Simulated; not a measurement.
Consider the cleavage of the Si–Ga bond: `[CH3][Ga]([SiH3])[SH]` + `N1[SiH2]P1` → `[SiH3]N1[SiH2]P1` + `[CH3][GaH][SH]`.

Gas-phase electronic energies from the program, PBE0-D4/def2-TZVP geometries. CCSD(T)/CBS is the MP2 limit (def2-TZVPP, def2-QZVPP) plus CCSD(T) − MP2 in def2-TZVPP, frozen cores. DFT in def2-TZVPP. B3LYP here is the variant with VWN-RPA as its local correlation; programs differ in this. For Ga outer-core shells are correlated without core-valence functions, which leaves a few kJ/mol of doubt a bond. Scalar relativity is left out up to krypton. Each species was taken in one conformer, which may not be the lowest.

**Question.** Is it downhill or uphill in electronic energy at CCSD(T)/CBS, and by how much? (Estimate.)

**Answer.** Computed: Downhill: ΔE = -51.3 kJ/mol.

**Question.** What do these levels give: PBE-D4, ωB97M-V, PBE, r2SCAN, B3LYP, HF/def2-TZVPP, CCSD(T)/def2-TZVPP, HF/def2-QZVPP, MP2/def2-QZVPP, HF/CBS(def2), MP2/CBS(def2), CCSD/CBS(def2)? (An estimate is asked.)

**Answer.** Computed: PBE-D4 -32.4, ωB97M-V -53.4, PBE -29.9, r2SCAN -45.1, B3LYP -47.3, HF/def2-TZVPP -71.3, CCSD(T)/def2-TZVPP -51.8, HF/def2-QZVPP -73.8, MP2/def2-QZVPP -60.6, HF/CBS(def2) -74.1, MP2/CBS(def2) -59.6, CCSD/CBS(def2) -53.5 kJ/mol.

Largest T1 diagnostic among the species: 0.015.

The D4 term adds −4.1 kJ/mol with B3LYP and −2.0 kJ/mol with PBE0; it sums over pairs of atoms, weighted by their polarisabilities, and B3LYP, whose exchange is more repulsive, gets the larger term. From PBE to PBE0 (25 % exact exchange), in def2-TZVPP and without D4, ΔE moves by −7.9 kJ/mol.

Wall-clock times of runs on species here (7 to 11 atoms): PBE-D4/def2-TZVPP single point (4 runs), 2 to 3.8 s each on 2 to 4 threads; B97M-V/def2-TZVPP single point (3 runs), 6.5 to 11 s each on 2 threads; PBE0-D4/def2-TZVP relaxation (4 runs), 16 to 46 s each on 2 to 4 threads; PBE0-D4/def2-TZVP vibrational analysis (3 runs), 56 s to 3.1 min each on 2 threads. They ran on various Arm Neoverse and Intel Xeon processors (where recorded). Some hosts were shared, so the times are rough. The program was a development build.
